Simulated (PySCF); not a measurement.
Isomers of C8H5N3, one GFN2-xTB conformer each. Single-point energies are computed at PBE0/pcSseg-1 (PySCF, gas phase, no added dispersion term), electronic only.

Problem. Rank them by PBE0/pcSseg-1 energy, lowest first (kJ/mol).
A. `[CH2:1]=[C:2]([C:3]#[N:4])[CH2:5]/[C:6]([C:7]#[N:8])=[CH:9]\[C:10]#[N:11]` with C1–C2–C5–C6 110°, C2–C5–C6–C7 -66°
B. `C#Cc1cccc2cnnn12`

Solution. A (0.0), B (25.3).

As drawn, the lower has a C≡N group and a C=C bond outside aromatic rings, which the higher lacks; the higher has an aromatic ring, a C≡C bond and an N–N linkage, which the lower lacks. GFN2-xTB itself gives, in the same order: 209.0, 0.0. GFN2-xTB puts C#Cc1cccc2cnnn12 lowest instead.

Problem. Which frontier levels, dipoles and rotational constants go with these structures?

Solution. 
```json
{"SMILES": "C=C(C#N)C/C(C#N)=C\\C#N", "HOMO (eV, PBE0/pcSseg-1)": "-8.75", "LUMO (eV)": "-3.20", "dipole (D)": "3.91", "A, B, C (MHz)": "1285, 1009, 678.8"}
{"SMILES": "C#Cc1cccc2cnnn12", "HOMO (eV, PBE0/pcSseg-1)": "-6.57", "LUMO (eV)": "-2.07", "dipole (D)": "4.61", "A, B, C (MHz)": "1812, 1276, 748.6"}
```

Of two timed runs behind this (PBE0/pcSseg-1 NMR shielding; inputs of 16 atoms), the shorter took 31 s of wall time and the longer 67 s, on one thread (processor not recorded).
